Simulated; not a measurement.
Reactions of `[SH][SbH2]`.

Isolated molecules relaxed with PBE0-D4/def2-TZVP; ΔE leaves out vibrations. CCSD(T)/CBS is the MP2 limit (def2-TZVPP, def2-QZVPP) plus CCSD(T) − MP2 in def2-TZVPP, frozen cores. This one scheme is used for every species, atoms too. DFT in def2-TZVPP. Open shells (•) are unrestricted, without spin–orbit coupling. Spin–orbit coupling would lower the free atoms: a little for S. def2 core potentials past Kr. Bonds to Sb, Te are less sure, by a few kJ/mol each and by 10 to 20 or more in all where they break to atoms, as the def2 sets lack core-valence functions. Each species was taken in one conformer, which may not be the lowest.

```tsv
reaction	MP2/CBS(def2) (kJ/mol)	PBE0-D4 (kJ/mol)	CCSD(T)/CBS(def2) (kJ/mol)
`[SH][SbH2]` → 3 H• + S• + Sb•	1133	1143	1166
`[SH][SbH2]` → `[SH]`• + `[SbH2]`•	287	263	270
`[SH][SbH2]` + `C#CO` → `C#C[O][SbH2]` + H₂S	28	33	26
`[SH][SbH2]` + H₂Te → `[SbH2][TeH]` + H₂S	-44	-37	-39
`[SH][SbH2]` + `COC` → `CO[CH2][SbH2]` + H₂S	77	81	75
`[SH][SbH2]` + `CCN` → `C[CH](N)[SbH2]` + H₂S	70	78	72
`[SH][SbH2]` + NH₃ → `[NH2][SbH2]` + H₂S	74	75	70
`[SH][SbH2]` + `CCC` → `CC[CH2][SbH2]` + H₂S	67	75	67
```

Largest T1 diagnostic: 0.015, for `C#C[O][SbH2]`.

Wall times of runs on species here (2 to 13 atoms): PBE0-D4/def2-TZVPP single point (16 runs), 0.25 to 4 s each; PBE0-D4/def2-TZVP vibrational analysis (13 runs), 1.5 s to 1.7 min each. They ran on 2 to 4 threads of various AMD EPYC, Arm Neoverse and Intel Xeon processors (where recorded). Some hosts were shared with other jobs. The program was a development build.
